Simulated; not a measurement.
Starting geometry of a relaxation: H6O3Si2 (intended: SMILES O[SiH2]O[SiH2]O), positions of Si2 and O5 exchanged.

```xyz
11

O     -2.0969     0.8674     0.6966
Si     2.3004     0.5757    -1.5613
O     -0.2567    -0.4253    -1.0014
Si     1.1257     0.3512    -0.3308
O     -1.3721    -0.6368     0.2935
H     -1.5643     1.2078     1.4589
H     -0.7168    -1.2213     1.4767
H     -2.4252    -1.5665    -0.1401
H      1.7077    -0.4776     0.7378
H      0.7539     1.6668     0.2139
H      2.5442    -0.3416    -1.8439
```
Charge 0, spin multiplicity 1.

### Question
Where does a relaxation with PBE0/def2-TZVP, restricted take it?

### Answer
After 58 energy evaluations the energy has fallen by 581.2 kcal/mol and it ends as a complex of H4O2Si2 + H2O (closest contact O5···H8 2.0 Å). Against the start: No longer counted as bonds: Si2–Si4 (1.72 → 3.11 Å). Newly counted as bonds: O1–H8 (2.59 → 0.97 Å), Si2–O3 (2.80 → 1.65 Å), Si4–O5 (2.76 → 1.65 Å), O5–H7 (1.47 → 0.96 Å). The end point (C1): very flat minimum (lowest mode 12 cm⁻¹; its symmetry is not resolved).

Final geometry:
```xyz
11

O     -2.8763     0.6475     1.7111
Si     2.4412     0.2836    -2.3673
O      1.6961    -0.3751    -1.0474
Si     0.8099     0.0468     0.2672
O     -0.7074    -0.5816     0.1494
H     -3.3602     1.2779     1.1748
H     -0.8055    -1.5347     0.1978
H     -2.2090     0.2728     1.1225
H      1.5151    -0.4944     1.4501
H      0.6127     1.5100     0.3276
H      2.8833    -1.0530    -2.9857
```

Another start of this set ends 69.7 kcal/mol lower at this level (the intended structure, SMILES O[SiH2]O[SiH2]O; C2). Distances between the pieces and their soft modes are only loosely converged. Bonds are judged by distance (1.2 times the sum of covalent radii, 1.32 for bridging hydrogen, 1.5 where pieces are held stiffly; atoms across a flat four-ring of two O, N, S or halogen bridges, and doubly bridged s-block atoms, are not joined).
